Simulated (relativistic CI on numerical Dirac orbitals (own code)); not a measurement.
What each ingredient does to the levels of Bk⁷⁰⁺

Base calculation: Dirac-Coulomb-Breit CI, orbitals from a KLI potential per configuration, model QED (radiative potential, 1s self-energy scaled to tabulated hydrogen-like ionisation energies), unscaled Slater integrals.

Configurations in the expansion (outside the closed core [Ne]): 3s²3p⁶3d⁹, 3s²3p⁵3d¹⁰, 3s3p⁶3d¹⁰, 3s²3p⁶3d⁸4s, 3s²3p⁶3d⁸4p, 3s²3p⁴3d¹⁰4s, 3s²3p⁶3d⁸4d, 3s²3p⁵3d⁹4s, 3s²3p⁶3d⁸4f, 3s²3p⁴3d¹⁰4p, 3s²3p⁴3d¹⁰4d, 3s²3p⁵3d⁹4p, 3s²3p⁶3d⁷4s², 3s3p⁵3d¹⁰4s, 3s²3p⁶3d⁷4s4p, 3s²3p⁵3d⁹4d. Levels of other configurations are missing.

Variants: (1) QED terms removed. Shifts of the energy above 3s²3p⁶3d⁹ ²D5/2, in eV, for the lowest level and the first level of each name with at least 55 % of one term (blank where a level changes its place among those of its configuration and J or its character, or is not in the variant):

| Level | Base | Δ(1) |
| --- | --- | --- |
| 3s²3p⁶3d⁹ ²D5/2 | 0.00 | 0.00 |
| 3s²3p⁶3d⁹ ²D3/2 | 243.45 | -0.54 |
| 3s²3p⁵3d¹⁰ ²P°3/2 | 798.93 | +2.40 |
| 3s²3p⁵3d¹⁰ ²P°1/2 | 2030.02 | +2.25 |
| 3s3p⁶3d¹⁰ ²S1/2 | 2409.78 | +13.24 |
| 3s²3p⁶3d⁸4s ⁴F9/2 | 3079.89 | -4.92 |
| 3s²3p⁶3d⁸4s ²F7/2 | 3084.54 | -4.92 |
| 3s²3p⁶3d⁸4s ²S1/2 | 3125.60 | -4.92 |
| 3s²3p⁶3d⁸4p ²P°1/2 | 3281.78 | -0.92 |
| 3s²3p⁶3d⁸4s ⁴F7/2 | 3322.86 | -5.46 |
| 3s²3p⁶3d⁸4s ⁴F5/2 | 3324.27 | -5.46 |
| 3s²3p⁶3d⁸4s ²G9/2 | 3342.75 | -5.46 |
| 3s²3p⁶3d⁸4s ²G7/2 | 3344.09 | -5.45 |
| 3s²3p⁶3d⁸4s ²P1/2 | 3348.27 | -5.45 |

At this charge energies of transitions that change n are usually good to better than 1 %, and those within a shell (Δn = 0) to a few per cent.

Ionisation energy from the two ground configurations alone: base 8669.79 eV. The NIST ASD value (theoretical) is 8670 eV.

LS names give the leading component of a level, which can be under half, so a name can repeat, a term be missing and a line seem to break the LS rules.

Cost: of two timed runs behind this, the shorter needed 0.38 s of wall time and the longer 0.52 s, on one thread (processor not recorded).
